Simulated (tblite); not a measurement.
Species: C6H5NS.
Bonds: C1–N2 (triple), N2–C3, C3–C4 (aromatic), C4–C5 (aromatic), C5–C6 (aromatic), C6–C7, C6–S8 (aromatic), C3–S8 (aromatic). Hydrogens: H9 on C4; H10 on C5; H11, H12, H13 on C7.
Bond orders are those of one Lewis drawing.

Computed with GFN2-xTB (tblite), gas phase: L-BFGS steps from a force-field or distance-geometry start until the largest atomic force falls under 0.01 eV/Å.

Step 16: E = -584.3555 eV
```
atom  x, y, z in Å  |  force x, y, z in eV/Å
C1      3.9644    0.9425    0.9398   -0.028   0.056   0.032
N2      2.8510    0.6852    0.6879    0.094  -0.003   0.002
C3      1.6056    0.3198    0.3606   -0.060   0.056   0.020
C4      1.2361   -0.8604   -0.2180    0.110  -0.032  -0.012
C5     -0.1457   -0.9432   -0.4482    0.008   0.016   0.026
C6     -0.8200    0.1668   -0.0425   -0.086   0.044  -0.024
C7     -2.2829    0.3946   -0.1293   -0.073   0.051   0.014
S8      0.2352    1.3594    0.6392   -0.004  -0.023  -0.002
H9      1.9528   -1.6153   -0.4626    0.092  -0.207  -0.076
H10    -0.6363   -1.7892   -0.8962    0.063  -0.002   0.000
H11    -2.6814   -0.1362   -0.9922   -0.059   0.009   0.052
H12    -2.7764    0.0226    0.7704   -0.037   0.013  -0.035
H13    -2.5068    1.4537   -0.2266   -0.022   0.022   0.003
```

Step 17: E = -584.3581 eV
```
atom  x, y, z in Å  |  force x, y, z in eV/Å
C1      3.9581    0.9589    0.9467   -0.033   0.038   0.024
N2      2.8505    0.6841    0.6880    0.061   0.007  -0.001
C3      1.6052    0.3166    0.3586   -0.014   0.015   0.017
C4      1.2365   -0.8650   -0.2194    0.112  -0.037  -0.020
C5     -0.1468   -0.9472   -0.4510    0.053   0.022   0.034
C6     -0.8200    0.1647   -0.0450   -0.055  -0.043  -0.059
C7     -2.2821    0.3955   -0.1293   -0.073   0.065   0.023
S8      0.2362    1.3571    0.6381   -0.025  -0.056  -0.025
H9      1.9551   -1.6219   -0.4634    0.030  -0.140  -0.055
H10    -0.6333   -1.7965   -0.9014    0.067   0.061   0.032
H11    -2.6942   -0.1303   -0.9887   -0.015   0.002   0.045
H12    -2.7738    0.0287    0.7725   -0.048  -0.002  -0.005
H13    -2.4957    1.4558   -0.2233   -0.058   0.069  -0.009
```

Step 18: E = -584.3604 eV
```
atom  x, y, z in Å  |  force x, y, z in eV/Å
C1      3.9529    0.9730    0.9528   -0.024   0.025   0.020
N2      2.8507    0.6831    0.6880    0.007   0.018  -0.003
C3      1.6050    0.3142    0.3573    0.041  -0.046   0.001
C4      1.2390   -0.8693   -0.2210    0.080  -0.019  -0.015
C5     -0.1466   -0.9498   -0.4525    0.093  -0.019   0.012
C6     -0.8208    0.1621   -0.0482   -0.033  -0.066  -0.057
C7     -2.2831    0.3975   -0.1289   -0.039   0.052   0.021
S8      0.2362    1.3543    0.6367   -0.031  -0.072  -0.038
H9      1.9576   -1.6300   -0.4652   -0.033  -0.059  -0.029
H10    -0.6297   -1.8014   -0.9050    0.067   0.099   0.052
H11    -2.7049   -0.1256   -0.9851    0.008   0.001   0.031
H12    -2.7728    0.0335    0.7742   -0.056  -0.007   0.022
H13    -2.4879    1.4588   -0.2209   -0.081   0.092  -0.016
```

Q: Estimate the geometry and energy of step 19. (The exact step hangs on the optimiser's Hessian estimate; all steps are aligned on step 18, rigid shifts and turns removed.)

A: E = -584.3626 eV, largest force 0.122 eV/Å
```
atom  x, y, z in Å  |  force x, y, z in eV/Å
C1      3.9472    0.9876    0.9593   -0.017   0.013   0.014
N2      2.8508    0.6826    0.6879   -0.026   0.034   0.003
C3      1.6055    0.3110    0.3561    0.085  -0.084  -0.012
C4      1.2429   -0.8739   -0.2228    0.027  -0.015  -0.014
C5     -0.1443   -0.9528   -0.4537    0.090  -0.016   0.000
C6     -0.8224    0.1586   -0.0523    0.020  -0.082  -0.041
C7     -2.2847    0.4006   -0.1280   -0.004   0.031   0.014
S8      0.2357    1.3497    0.6345   -0.025  -0.065  -0.040
H9      1.9596   -1.6396   -0.4677   -0.078   0.018  -0.005
H10    -0.6248   -1.8045   -0.9077    0.051   0.082   0.045
H11    -2.7153   -0.1207   -0.9807    0.021   0.004   0.014
H12    -2.7728    0.0383    0.7762   -0.054   0.000   0.039
H13    -2.4818    1.4637   -0.2187   -0.090   0.080  -0.017
```

The energy changes by -0.0022 eV. The first-order estimate −F·Δx gives -0.0031 eV and the mean of the old and new forces, exact on a quadratic surface, -0.0022 eV. The step makes an angle of 68° with the force vector and moves no atom by more than 0.017 Å.

What follows is the cost of the whole relaxation. The run took 0.37 s on one thread of an Arm Neoverse V2, no GPU, on a shared host.
